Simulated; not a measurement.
## Nudged elastic band run: H5InO3

The input (input.yaml):

```yaml
crystal:
  periodic: [false, false, false]
  atoms:
    - { symbol: In, position_ang: [-0.208046, -0.65972, -1.701259] }
    - { symbol: H, position_ang: [-1.098006, -0.957764, 0.944514] }
    - { symbol: O, position_ang: [0.032086, 1.195618, -0.500927] }
    - { symbol: O, position_ang: [-1.676577, -0.507676, 0.306615] }
    - { symbol: H, position_ang: [0.922129, 0.178776, 0.362359] }
    - { symbol: O, position_ang: [1.071319, -0.804284, 0.552673] }
    - { symbol: H, position_ang: [0.203646, 2.090118, -0.819048] }
    - { symbol: H, position_ang: [-1.273367, 0.404335, 0.272725] }
    - { symbol: H, position_ang: [2.026816, -0.939501, 0.58245] }
basis:
  gaussian: { orbitals: def2-SVP }
hamiltonian:
  xc: r2scan
neb:
  order_check: false
  images: 7
  f_tol: 0.03
  max_iterations: 60
  final_atoms:
    - { symbol: In, position_ang: [0.00397886, -0.73268556, -1.68014057] }
    - { symbol: H, position_ang: [-0.47156401, -0.48395622, 0.75513646] }
    - { symbol: O, position_ang: [0.47634209, 1.53497572, -0.76230636] }
    - { symbol: O, position_ang: [-1.37695044, -0.16564366, 0.4322979] }
    - { symbol: H, position_ang: [-0.35706729, 1.68832187, -0.28665936] }
    - { symbol: O, position_ang: [1.04370139, -0.70640118, 0.28896871] }
    - { symbol: H, position_ang: [0.96925004, 0.93887222, -0.12912752] }
    - { symbol: H, position_ang: [-2.03318784, -0.78144148, 0.78427883] }
    - { symbol: H, position_ang: [1.7454972, -1.29213972, 0.59765391] }
  initial_path:
    images:
      - { positions_ang: [[-0.208046, -0.65972, -1.701259], [-1.098006, -0.957764, 0.944514], [0.032086, 1.195618, -0.500927], [-1.676577, -0.507676, 0.306615], [0.922129, 0.178776, 0.362359], [1.071319, -0.804284, 0.552673], [0.203646, 2.090118, -0.819048], [-1.273367, 0.404335, 0.272725], [2.026816, -0.939501, 0.58245]] }
      - { positions_ang: [[-0.20894589, -0.7059851, -1.72284449], [-0.91935474, -0.77325761, 0.80904187], [0.01412388, 1.21250115, -0.49928373], [-1.57658542, -0.55237403, 0.35890967], [0.79357977, 0.20432994, 0.28727859], [1.12206869, -0.76814611, 0.44709525], [0.32685721, 2.03545309, -0.75749797], [-1.43130879, 0.30438641, 0.38926043], [1.87956528, -0.95700574, 0.68814239]] }
      - { positions_ang: [[-0.20984579, -0.7522502, -1.74442997], [-0.74070347, -0.58875122, 0.67356973], [-0.00383824, 1.22938431, -0.49764046], [-1.47659385, -0.59707207, 0.41120433], [0.66503055, 0.22988388, 0.21219817], [1.17281839, -0.73200822, 0.3415175], [0.45006842, 1.98078818, -0.69594795], [-1.58925058, 0.20443781, 0.50579587], [1.73231457, -0.97451047, 0.79383478]] }
      - { positions_ang: [[-0.21074568, -0.7985153, -1.76601546], [-0.56205221, -0.40424483, 0.5380976], [-0.02180037, 1.24626746, -0.49599718], [-1.37660227, -0.6417701, 0.463499], [0.53648132, 0.25543782, 0.13711776], [1.22356808, -0.69587034, 0.23593975], [0.57327964, 1.92612327, -0.63439792], [-1.74719236, 0.10448922, 0.6223313], [1.58506385, -0.99201521, 0.89952717]] }
      - { positions_ang: [[-0.21164558, -0.84478039, -1.78760095], [-0.38340095, -0.21973844, 0.40262547], [-0.03976249, 1.26315062, -0.49435391], [-1.2766107, -0.68646813, 0.51579366], [0.4079321, 0.28099176, 0.06203734], [1.27431777, -0.65973245, 0.130362], [0.69649085, 1.87145836, -0.5728479], [-1.90513415, 0.00454062, 0.73886674], [1.43781314, -1.00951994, 1.00521955]] }
      - { positions_ang: [[-0.15773947, -0.81675668, -1.76073586], [-0.40544171, -0.28579288, 0.49075321], [0.08926366, 1.33110689, -0.56134202], [-1.30169563, -0.55626202, 0.49491972], [0.21668225, 0.63282429, -0.02513683], [1.21666368, -0.67139963, 0.17001368], [0.76468065, 1.63831182, -0.4619178], [-1.93714758, -0.1919549, 0.75021976], [1.51473416, -1.08017489, 0.90332814]] }
      - { positions_ang: [[-0.10383336, -0.78873297, -1.73387076], [-0.42748248, -0.35184733, 0.57888096], [0.2182898, 1.39906317, -0.62833013], [-1.32678057, -0.4260559, 0.47404578], [0.0254324, 0.98465682, -0.11231101], [1.15900958, -0.68306681, 0.20966535], [0.83287045, 1.40516529, -0.35098771], [-1.969161, -0.38845043, 0.76157278], [1.59165517, -1.15082983, 0.80143673]] }
      - { positions_ang: [[-0.04992725, -0.76070927, -1.70700567], [-0.44952325, -0.41790177, 0.66700871], [0.34731595, 1.46701945, -0.69531825], [-1.35186551, -0.29584978, 0.45317184], [-0.16581745, 1.33648935, -0.19948519], [1.10135549, -0.694734, 0.24931703], [0.90106024, 1.17201876, -0.24005762], [-2.00117442, -0.58494595, 0.77292581], [1.66857619, -1.22148478, 0.69954532]] }
      - { positions_ang: [[0.00397886, -0.73268556, -1.68014057], [-0.47156401, -0.48395622, 0.75513646], [0.47634209, 1.53497572, -0.76230636], [-1.37695044, -0.16564366, 0.4322979], [-0.35706729, 1.68832187, -0.28665936], [1.04370139, -0.70640118, 0.28896871], [0.96925004, 0.93887222, -0.12912752], [-2.03318784, -0.78144148, 0.78427883], [1.7454972, -1.29213972, 0.59765391]] }
```

Run as:

```bash
$ dft run input.yaml --threads 2 --pin off --max-ram 3072MiB --backend cpu --events-out ev --progress --plain --runs-dir out
```

Output, in part (warnings, iteration lines, the closing report on the highest movable image, with atoms numbered from 0):

```
NEB end point (image 0): max|allowed force component| = 2.517e-2 eV/Å (the criterion of neb.relax_end_points is 1.000e-2)
NEB end point (image 8): max|allowed force component| = 2.326e-2 eV/Å (the criterion of neb.relax_end_points is 1.000e-2)
NEB iter   1: max|band force component| = 4.782e1 eV/Å  barrier→ = 14.5892 eV  barrier← = 14.5893 eV  Δτ_max = 0.2000 Å  (251 SCF iters)
NEB iter   2: max|band force component| = 2.322e1 eV/Å  barrier→ = 3.8461 eV  barrier← = 3.8461 eV  Δτ_max = 0.2000 Å  (243 SCF iters)
NEB iter   3: max|band force component| = 8.845e0 eV/Å  barrier→ = 1.3008 eV  barrier← = 1.3009 eV  Δτ_max = 0.1863 Å  (227 SCF iters)
NEB iter   4: max|band force component| = 2.676e0 eV/Å  barrier→ = 0.7870 eV  barrier← = 0.7871 eV  Δτ_max = 0.1987 Å  (224 SCF iters)
NEB iter   5: max|band force component| = 1.505e0 eV/Å  barrier→ = 0.5569 eV  barrier← = 0.5570 eV  Δτ_max = 0.1997 Å  (223 SCF iters)
NEB iter   6: max|band force component| = 1.145e0 eV/Å  barrier→ = 0.3721 eV  barrier← = 0.3722 eV  Δτ_max = 0.1976 Å  (214 SCF iters)
NEB iter   7: max|band force component| = 1.006e0 eV/Å  barrier→ = 0.3303 eV  barrier← = 0.3304 eV  Δτ_max = 0.1989 Å  (213 SCF iters)
NEB iter   8: max|band force component| = 1.514e0 eV/Å  barrier→ = 0.2680 eV  barrier← = 0.2681 eV  Δτ_max = 0.1005 Å  (209 SCF iters)
NEB iter   9: max|band force component| = 4.367e-1 eV/Å  barrier→ = 0.2926 eV  barrier← = 0.2926 eV  CI = image 5  Δτ_max = 0.1962 Å  (203 SCF iters)
NEB iter  10: max|band force component| = 3.796e-1 eV/Å  barrier→ = 0.3068 eV  barrier← = 0.3069 eV  CI = image 5  Δτ_max = 0.1647 Å  (203 SCF iters)
NEB iter  11: max|band force component| = 5.297e-1 eV/Å  barrier→ = 0.3061 eV  barrier← = 0.3062 eV  CI = image 5  Δτ_max = 0.0832 Å  (209 SCF iters)
NEB iter  12: max|band force component| = 2.891e-1 eV/Å  barrier→ = 0.3017 eV  barrier← = 0.3018 eV  CI = image 5  Δτ_max = 0.0826 Å  (204 SCF iters)
NEB iter  13: max|band force component| = 1.104e-1 eV/Å  barrier→ = 0.2999 eV  barrier← = 0.3000 eV  CI = image 5  Δτ_max = 0.0912 Å  (203 SCF iters)
NEB iter  14: max|band force component| = 8.113e-2 eV/Å  barrier→ = 0.2989 eV  barrier← = 0.2990 eV  CI = image 5  Δτ_max = 0.0617 Å  (203 SCF iters)
NEB iter  15: max|band force component| = 1.157e-1 eV/Å  barrier→ = 0.2983 eV  barrier← = 0.2983 eV  CI = image 5  Δτ_max = 0.0308 Å  (204 SCF iters)
NEB iter  16: max|band force component| = 7.647e-2 eV/Å  barrier→ = 0.2980 eV  barrier← = 0.2980 eV  CI = image 5  Δτ_max = 0.0308 Å  (207 SCF iters)
NEB iter  17: max|band force component| = 9.407e-2 eV/Å  barrier→ = 0.2978 eV  barrier← = 0.2979 eV  CI = image 5  Δτ_max = 0.0154 Å  (206 SCF iters)
NEB iter  18: max|band force component| = 1.058e-1 eV/Å  barrier→ = 0.2978 eV  barrier← = 0.2979 eV  CI = image 5  Δτ_max = 0.0154 Å  (197 SCF iters)
NEB iter  19: max|band force component| = 1.291e-1 eV/Å  barrier→ = 0.2977 eV  barrier← = 0.2978 eV  CI = image 5  Δτ_max = 0.0308 Å  (199 SCF iters)
NEB iter  20: max|band force component| = 1.718e-1 eV/Å  barrier→ = 0.2977 eV  barrier← = 0.2978 eV  CI = image 5  Δτ_max = 0.0620 Å  (201 SCF iters)
NEB iter  21: max|band force component| = 2.012e-1 eV/Å  barrier→ = 0.2977 eV  barrier← = 0.2978 eV  CI = image 5  Δτ_max = 0.0308 Å  (190 SCF iters)
NEB iter  22: max|band force component| = 1.986e-1 eV/Å  barrier→ = 0.2977 eV  barrier← = 0.2978 eV  CI = image 5  Δτ_max = 0.0308 Å  (189 SCF iters)
NEB iter  23: max|band force component| = 2.422e-1 eV/Å  barrier→ = 0.2977 eV  barrier← = 0.2978 eV  CI = image 5  Δτ_max = 0.0308 Å  (193 SCF iters)
NEB iter  24: max|band force component| = 3.374e-1 eV/Å  barrier→ = 0.2977 eV  barrier← = 0.2978 eV  CI = image 5  Δτ_max = 0.0154 Å  (184 SCF iters)
NEB iter  25: max|band force component| = 2.903e-1 eV/Å  barrier→ = 0.2977 eV  barrier← = 0.2978 eV  CI = image 5  Δτ_max = 0.0309 Å  (178 SCF iters)
NEB iter  26: max|band force component| = 2.274e-1 eV/Å  barrier→ = 0.2977 eV  barrier← = 0.2978 eV  CI = image 5  Δτ_max = 0.0615 Å  (178 SCF iters)
NEB iter  27: max|band force component| = 1.942e-1 eV/Å  barrier→ = 0.2977 eV  barrier← = 0.2978 eV  CI = image 5  Δτ_max = 0.1226 Å  (177 SCF iters)
NEB iter  28: max|band force component| = 1.314e-1 eV/Å  barrier→ = 0.2977 eV  barrier← = 0.2978 eV  CI = image 5  Δτ_max = 0.1237 Å  (176 SCF iters)
NEB iter  29: max|band force component| = 1.692e-1 eV/Å  barrier→ = 0.2977 eV  barrier← = 0.2978 eV  CI = image 5  Δτ_max = 0.0465 Å  (171 SCF iters)
NEB iter  30: max|band force component| = 5.537e-2 eV/Å  barrier→ = 0.2977 eV  barrier← = 0.2978 eV  CI = image 5  Δτ_max = 0.0619 Å  (176 SCF iters)
NEB iter  31: max|band force component| = 2.035e-1 eV/Å  barrier→ = 0.2977 eV  barrier← = 0.2978 eV  CI = image 5  Δτ_max = 0.0309 Å  (166 SCF iters)
NEB iter  32: max|band force component| = 2.024e-2 eV/Å  barrier→ = 0.2977 eV  barrier← = 0.2978 eV  CI = image 5  Δτ_max = 0.0000 Å  (371 SCF iters)
Total energy: -11391.94777211 eV, -418.6463588856 hartree
Atom 0 at     0.052452    -0.818510    -1.645828 Å, force     0.000025    -0.000017    -0.000052 eV/Å
Atom 1 at    -0.482766    -0.752844     0.752611 Å, force     0.000073    -0.000039    -0.000005 eV/Å
Atom 2 at     0.143685     1.627751    -0.759729 Å, force     0.000078    -0.000016     0.000084 eV/Å
Atom 3 at    -1.435410    -0.769243     0.390947 Å, force    -0.000003     0.000054     0.000013 eV/Å
Atom 4 at    -0.086610     1.200267     0.083487 Å, force    -0.000072     0.000014     0.000033 eV/Å
Atom 5 at     1.032899    -0.628565     0.320742 Å, force    -0.000013     0.000026     0.000031 eV/Å
Atom 6 at     1.111605     1.602273    -0.681827 Å, force    -0.000042    -0.000003    -0.000099 eV/Å
Atom 7 at    -1.985658    -0.160621     0.900016 Å, force    -0.000026    -0.000003    -0.000009 eV/Å
Atom 8 at     1.649803    -1.300606     0.639683 Å, force    -0.000021    -0.000016     0.000004 eV/Å
Dipole moment:     0.150266     0.094658     0.353226 e Å
```

The forces met the threshold. The profile has 2 maxima (images 1, 5) with wells between them (image 3): this band takes more than one step, which may be the mechanism or a detour left from its start path. A vibrational analysis at the climbing image gives one clearly imaginary mode, 372i cm⁻¹: a first-order saddle point. The orbitals stay closed-shell, which can raise the energy where a bond breaks towards radicals; this wasn't checked here.

Final band (atoms are numbered from 1 in the order of the input):

```json
{"image": "0", "path coordinate (Å)": "0.00", "energy (eV)": "0.000", "H5–O6 (Å)": "1.01", "O3–H5 (Å)": "1.60"}
{"image": "1", "path coordinate (Å)": "0.61", "energy (eV)": "0.063", "H5–O6 (Å)": "1.06", "O3–H5 (Å)": "1.46"}
{"image": "2", "path coordinate (Å)": "1.21", "energy (eV)": "0.037", "H5–O6 (Å)": "1.46", "O3–H5 (Å)": "1.05"}
{"image": "3", "path coordinate (Å)": "1.82", "energy (eV)": "0.020", "H5–O6 (Å)": "1.61", "O3–H5 (Å)": "1.01"}
{"image": "4", "path coordinate (Å)": "2.43", "energy (eV)": "0.179", "H5–O6 (Å)": "1.80", "O3–H5 (Å)": "0.99"}
{"image": "5", "path coordinate (Å)": "3.03", "energy (eV)": "0.298", "H5–O6 (Å)": "2.16", "O3–H5 (Å)": "0.97"}
{"image": "6", "path coordinate (Å)": "3.62", "energy (eV)": "0.203", "H5–O6 (Å)": "2.40", "O3–H5 (Å)": "0.98"}
{"image": "7", "path coordinate (Å)": "4.21", "energy (eV)": "0.043", "H5–O6 (Å)": "2.64", "O3–H5 (Å)": "0.98"}
{"image": "8", "path coordinate (Å)": "4.80", "energy (eV)": "0.000", "H5–O6 (Å)": "2.83", "O3–H5 (Å)": "0.97"}
```

Time of the run: 11 min on 2 threads of Arm Neoverse V1, with other jobs on the host, peak memory 0.17 GiB.
